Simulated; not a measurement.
Problem. These are the eigenvalues of the occupied orbitals of an atom or ion with whole-number occupations (eV). Calculated with a radial shooting solver on a logarithmic mesh with Libxc functionals: non-relativistic Kohn-Sham, exchange-only PBE, spin-polarised, spherical densities, point nucleus.

| orbital | eigenvalue |
|---|---|
| 1s up | -140196.1 |
| 1s down | -140196.1 |
| 2s up | -25157.53 |
| 2s down | -25157.25 |
| 2p up | -24471.59 |
| 2p down | -24471.36 |
| 3s up | -6718.949 |
| 3s down | -6718.825 |
| 3p up | -6371.121 |
| 3p down | -6371.002 |
| 3d up | -5720.881 |
| 3d down | -5720.707 |
| 4s up | -1879.748 |
| 4s down | -1879.544 |
| 4p up | -1710.054 |
| 4p down | -1709.836 |
| 4d up | -1391.255 |
| 4d down | -1391.005 |
| 4f up | -942.5987 |
| 4f down | -942.3663 |
| 5s up | -471.5955 |
| 5s down | -471.1287 |
| 5p up | -398.9026 |
| 5p down | -398.4259 |
| 5d up | -267.6007 |
| 5d down | -267.0445 |
| 6s up | -106.3262 |
| 5f up | -103.1275 |
| 5f down | -102.0580 |
| 6p up | -83.4511 |
| 6p down | -78.8735 |
| 6d up | -47.8060 |

Which element is it, and in what charge state? The configuration may be excited. Open shells, if any, are filled with parallel spins first.

Solution. Z = 108, hassium, charge +4: Hs4+ in [Xe] 4f14 5d10 5f14 6s1 6p6 6d5. The list shows which subshells hold electrons but not how many an open one holds; the 1s level, -5152.1 hartree, gives Z - s = 101.5 by -(Z - s)^2/2, which with screening narrows Z to a few neighbours, and the depths of the outer levels then fix element, charge and occupations together.

Cost: the calculation behind this took 0.25 s of wall time on one thread of Intel Xeon Platinum 8375C. The host was shared, so the time is rough.
